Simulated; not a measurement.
Coupled-cluster diagnostics for InCl2(OiPr) (C₃H₇Cl₂InO).

Geometry of the singlet (PBE0-D4/def2-SVP):

Cartesian coordinates in Å:
```
In 1.6480 -1.9269 -0.2737
Cl 1.6170 -2.1197 -2.6011
Cl 2.7084 -3.5719 0.9748
O 0.8419 -0.3786 0.6613
C 0.0158 0.5626 -0.0016
C -0.3299 1.6303 1.0204
C -1.2199 -0.1029 -0.5855
H 0.5753 1.0430 -0.8305
H -0.8965 1.1867 1.8536
H -0.9358 2.4296 0.5672
H 0.5881 2.0747 1.4303
H -0.9414 -0.8450 -1.3537
H -1.7882 -0.6120 0.2091
H -1.8828 0.6299 -1.0706
```

In the def2 sets In takes a core potential; there is no spin–orbit coupling. Correlated methods freeze 18 core orbitals; core or outer-core shells of In are correlated, in sets that lack core-valence functions.

Task: Estimate the CCSD(T) correlation energy, the shares of MP2 and (T), T1 and the reference's ⟨S²⟩ for: charge 0, singlet, own geometry in def2-SVP; and the rough time on 2 threads of AMD EPYC 7R13 on a shared host and a share (18 GiB) of an NVIDIA H100 80GB HBM3.

Result: 
```json
{"state": "charge 0, singlet, own geometry", "basis": "def2-SVP", "correlation (eV)": "-28.807", "MP2 share (%)": "90.8", "(T) share (%)": "2.7", "T1": "0.012", "⟨S²⟩ (pure)": "0.00 (0.00)", "wall time": "5.5 s"}
```
Customary marks for T1 are 0.02 (closed shells), 0.045 (open shells) and about 0.05 (3d metals). T1 stays under 0.02 throughout.
